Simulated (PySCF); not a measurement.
Job file and geometry (Å, from PBE0-D3(BJ)/def2-SVP) of an NMR shielding run on `[H][In]([H])[F]`, FH₂In, GIAO KT2/pcSseg-1 In:def2-TZVP NMR shielding, core potentials past Kr, else non-relativistic, gas phase (PySCF 2.14.0, density-fitted response routines); density fitting, a coarse starting grid and PySCF grid level 2 are the driver's defaults:

```
{"job": {"kind": "nmr", "xc": "KT2", "basis": {"default": "pcSseg-1", "In": "def2-TZVP"}, "pop": false}, "charge": 0, "multiplicity": 1}
In     0.063706     0.170794    -0.001504
H      1.778179     0.177431     0.007957
H     -1.205788     1.322329    -0.024709
F     -0.636097    -1.670563     0.018246
```

Task: What does the program print?

Result: 
```
coarse grid: 18336 points
cycle   1  E = -292.7876776724  dE = -3.185e+01  |g| = 2.037e+00  |ddm| = 4.362e+01
cycle   2  E = -291.1414518111  dE =  1.646e+00  |g| = 3.990e+00  |ddm| = 8.514e+00
cycle   3  E = -293.5403109029  dE = -2.399e+00  |g| = 5.231e-01  |ddm| = 3.437e+00
cycle   4  E = -293.4746029528  dE =  6.571e-02  |g| = 8.168e-01  |ddm| = 9.846e-01
cycle   5  E = -293.5910743560  dE = -1.165e-01  |g| = 3.920e-02  |ddm| = 5.467e-01
cycle   6  E = -293.5912836560  dE = -2.093e-04  |g| = 2.094e-02  |ddm| = 4.958e-02
cycle   7  E = -293.5913486036  dE = -6.495e-05  |g| = 4.590e-03  |ddm| = 1.399e-02
cycle   8  E = -293.5913533214  dE = -4.718e-06  |g| = 3.381e-04  |ddm| = 4.859e-03
final grid: 36392 points
cycle   9  E = -293.5912744101  dE = -3.098e-07  |g| = 7.449e-04  |ddm| = 1.904e-03
cycle  10  E = -293.5912739008  dE =  5.093e-07  |g| = 1.877e-03  |ddm| = 2.106e-03
cycle  11  E = -293.5912745255  dE = -6.247e-07  |g| = 1.410e-04  |ddm| = 1.220e-03
cycle  12  E = -293.5912745312  dE = -5.687e-09  |g| = 3.351e-05  |ddm| = 3.506e-04
cycle  13  E = -293.5912745313  dE = -1.662e-10  |g| = 2.533e-06  |ddm| = 4.300e-05
converged SCF energy = -293.5912745313

GIAO shielding tensors (ppm)
atom      isotropic    diamagn.    paramagn.     s11        s22        s33       span
  0 In         nan         nan         nan        nan        nan        nan        nan
  1 H       24.793      26.085      -1.291     17.378     18.379     38.624     21.246
  2 H       24.794      26.082      -1.288     17.363     18.392     38.627     21.264
  3 F      226.163     475.103    -248.940    -36.461    270.395    444.555    481.017
```

Task: Turn these shieldings into chemical shifts. Referencing at the same level of theory: TMS for ¹H (σref 31.18); ¹⁹F (σref 138.57) vs CFCl3.

Result: Averaging equivalent atoms: H 1/2: 6.39; F 3: -87.6 ppm. No reference was computed at this level for In. Unscaled 19F shifts against computed CFCl3 carry errors that often reach 10 to 50 ppm.

In is described by an effective core potential, so it has no shielding of its own here; spin–orbit effects on the atoms bonded to it, which can be large, are absent, and the values of these neighbours are rough.

Size and cost of the density-fitted run: 77 basis functions, 3.3 s wall time on 1 thread of an Arm Neoverse V1, shared host.
